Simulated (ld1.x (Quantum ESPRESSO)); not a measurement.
**Pseudopotential generation for Cs: RRKJ, PBE, scalar-relativistic.**

ld1.x (Quantum ESPRESSO) 7.5 input, shortened:

```
&input
   title='Cs', zed=55., rel=1, dft='PBE', iswitch=3,
   config='[Xe] 5d0 6s0.75 6p0.25'
 /
 &inputp
   pseudotype=2, tm=.false., rho0=0.001, lloc=2,
   nlcc=.false.
 /
3
6S  1  0   0.75   0.00  3.50  3.50  0.0
6P  2  1   0.25   0.00  3.65  3.65  0.0
5D  3  2   0.00   0.00  0.85  0.85  0.0
 &test
   configts(1)='5d0 6s0.75 6p0.25'
 /
```

Task: Is a potential produced?

Result: No. ld1.x (Quantum ESPRESSO) 7.5 stopped with "compute_chi: n is too large": the Bessel-function wave could not be built (negative determinant in compute_phi), and the routine for χ then failed on it. The 5d radius of 0.85 bohr lies inside the outermost node of the all-electron wave at 1.06 bohr.

Timing: the run behind this lasted 0.14 s of wall time on one thread (processor not recorded).
